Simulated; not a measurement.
Calculated with an electronic-structure code (gas phase, PBE0-D4/def2-TZVP geometries, no zero-point term in ΔE). CBS: MP2 limit from def2 TZ/QZ plus the TZ coupled-cluster correction, frozen cores. Functionals use def2-TZVPP. B3LYP here is the variant with VWN-RPA as its local correlation; programs differ in this. For Ga, Se outer-core shells are correlated without core-valence functions, which leaves a few kJ/mol of doubt a bond. Scalar relativity is left out up to krypton. One conformer a species, not always the lowest.

Consider the formal exchange of groups at a Ga–C bond: `C=[CH][Ga]([F])[F]` + `OC(F)[SeH]` → `[F][Ga]([F])[SeH]` + `C=CC(O)F`.

Q: Is it downhill or uphill in electronic energy at CCSD(T)/CBS, and by how much? (An estimate is asked.)

A: The calculation gave: Downhill: ΔE = -118.8 kJ/mol.

Q: What do these levels give: PBE-D4, PBE0-D4, B3LYP-D4, B2PLYP, PBE, r2SCAN, PBE0, CCSD(T)/def2-TZVPP, HF/def2-QZVPP, MP2/def2-QZVPP, SCS-MP2/def2-QZVPP, CCSD/CBS(def2)? (An estimate is asked.)

A: Computed: PBE-D4 -113.5, PBE0-D4 -122.2, B3LYP-D4 -117.3, B2PLYP -119.7, PBE -113.8, r2SCAN -120.7, PBE0 -122.5, CCSD(T)/def2-TZVPP -119.8, HF/def2-QZVPP -136.2, MP2/def2-QZVPP -119.4, SCS-MP2/def2-QZVPP -118.6, CCSD/CBS(def2) -121.3 kJ/mol.

Largest T1 diagnostic among the species: 0.014.

From PBE to PBE0 (25 % exact exchange), in def2-TZVPP and without D4, ΔE moves by −8.7 kJ/mol. In def2-TZVPP, CCSD(T) changes the Hartree–Fock value by +16.4 kJ/mol (the triples alone add +2.5 kJ/mol) and MP2 changes it by +16.2 kJ/mol.

Wall-clock times of runs on species here (5 to 10 atoms): PBE-D4/def2-TZVPP single point (4 runs), 1.1 to 9 s each; B3LYP-D4/def2-TZVPP single point (4 runs), 2 to 14 s each; PBE0-D4/def2-TZVP relaxation (4 runs), 14 s to 2 min each; PBE0-D4/def2-TZVP vibrational analysis (3 runs), 58 s to 5.5 min each. They ran on 2 to 4 threads of various AMD EPYC, Arm Neoverse and Intel Xeon processors. The hosts were shared, and the program was a development build.
